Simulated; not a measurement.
Reaction (formal hydrolysis of a C–C bond): `OC[CH2][GaH2]` + H₂O → `O[CH2][GaH2]` + CH₃OH

Computed with an electronic-structure code on PBE0-D4/def2-TZVP structures; ΔE is electronic, products minus reactants. CCSD(T)/CBS is the MP2 limit (def2-TZVPP, def2-QZVPP) plus CCSD(T) − MP2 in def2-TZVPP, frozen cores. This one scheme is used for every species. DFT in def2-TZVPP. For Ga outer-core shells are correlated without core-valence functions, which leaves a few kJ/mol of doubt a bond. Scalar relativity is left out up to krypton. Each species was taken in one conformer, which may not be the lowest. Close contacts that the SMILES don't draw, and that count in the energies: Ga···O 2.21 Å in `OC[CH2][GaH2]`.

```tsv
level	ΔE (eV)
PBE0-D4	1.14
B2PLYP	1.08
HF/def2-QZVPP	0.90
MP2/CBS(def2)	1.31
```

Task: What does CCSD(T)/CBS give? (Best estimate.)

Result: the program gave: +1.23 eV. The listed levels differ from it by -0.09, -0.15, -0.33, 0.08 eV.

Largest T1 diagnostic among the species: 0.012.

The D4 term adds +0.09 eV with B3LYP and +0.05 eV with PBE0; it sums over pairs of atoms, weighted by their polarisabilities, and B3LYP, whose exchange is more repulsive, gets the larger term. At CCSD(T), def2-SVP lies −0.08 eV from the extrapolated value and def2-TZVPP −0.01 eV.

B3LYP here is the variant with VWN-RPA as its local correlation; programs differ in this.

CCSD(T)/CBS has its own doubt, a few kJ/mol and more with outer-core shells, so smaller differences from it don't rank the levels.

Wall-clock times of runs on species here (3 to 11 atoms): CCSD(T)/def2-SVP single point (4 runs), 0.15 to 5 s each; PBE0-D4/def2-TZVP relaxation (4 runs), 0.8 to 27 s each; CCSD(T)/def2-TZVPP single point (4 runs), 0.3 to 96 s each; PBE0-D4/def2-TZVP vibrational analysis (4 runs), 0.8 s to 1.8 min each. They ran on 2 to 4 threads of Intel Xeon Platinum 8488C (where recorded). Some hosts were shared, so the times are rough. The program was a development build.
